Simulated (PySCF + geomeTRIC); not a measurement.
Species: C₃H₂O, SMILES `C#CC=O` (charge 0, multiplicity 1).

Q: Give a relaxed geometry from TPSSh-D3(BJ)/def2-TZVP in PySCF + geomeTRIC.

A: The end point of this relaxation (propynal is rigid, with a single conformer; the atoms follow the SMILES, hydrogens last).
Cartesian coordinates (Å) in one orientation:
```xyz
6

C      1.505    -0.294     0.131
C      0.327    -0.042     0.139
C     -1.093     0.218     0.110
O     -1.637     1.065     0.783
H      2.550    -0.499     0.139
H     -1.664    -0.424    -0.586
```
